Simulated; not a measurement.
All-electron atom: Pu IV in [Xe] 4f14 5d10 5f5 6s1.75 6p6 7s0.25 (fractional occupations, a model configuration). Method: scalar-relativistic Kohn-Sham, MS2 meta-GGA, spin-polarised, spherical densities, finite nucleus; open shells are filled with parallel spins first (spin-orbit coupling, left out, can overturn this in heavy ions); meta-GGA in the generalised Kohn-Sham scheme; Fermi nuclear charge, rms radius 5.8948 fm; computed with a radial shooting solver on a logarithmic mesh with Libxc functionals.

Radial electron density D(r) = 4 pi r^2 rho(r):

| r (bohr) | D(r) (e/bohr) | spin D(r) |
|---|---|---|
| 0.0005361 | 10.78 | 0.000711 |
| 0.0007324 | 16.45 | 0.00108 |
| 0.001001 | 24.71 | 0.00159 |
| 0.001367 | 36.36 | 0.00230 |
| 0.001867 | 52.09 | 0.00320 |
| 0.002551 | 71.98 | 0.00423 |
| 0.003485 | 94.78 | 0.00518 |
| 0.004761 | 117.0 | 0.00565 |
| 0.006505 | 132.8 | 0.00507 |
| 0.008887 | 136.3 | 0.00312 |
| 0.01214 | 127.7 | 0.000563 |
| 0.01672 | 119.7 | -0.0000158 |
| 0.02284 | 133.4 | 0.00414 |
| 0.0312 | 168.5 | 0.00952 |
| 0.04263 | 185.6 | 0.00508 |
| 0.05824 | 160.3 | -0.00184 |
| 0.07956 | 149.9 | 0.0494 |
| 0.1087 | 178.4 | 0.240 |
| 0.1485 | 151.0 | 0.633 |
| 0.2029 | 110.9 | 1.10 |
| 0.2771 | 130.6 | 0.899 |
| 0.3786 | 92.41 | 0.0837 |
| 0.5173 | 46.85 | 0.619 |
| 0.7067 | 39.63 | 2.94 |
| 0.9654 | 23.83 | 4.76 |
| 1.319 | 13.30 | 3.89 |
| 1.802 | 7.073 | 1.68 |
| 2.462 | 2.033 | 0.486 |
| 3.363 | 0.3104 | 0.150 |
| 4.594 | 0.03665 | 0.0322 |
| 6.276 | 0.002134 | 0.00211 |

D(r) has 4 maxima, at r = 0.00820, 0.0410, 0.115, 0.282 bohr, and minima at 0.0167, 0.0723, 0.203 bohr, inside which lie 1.84, 10.79, 30.22 electrons.

The run behind this needed 0.34 s on one thread (processor not recorded).
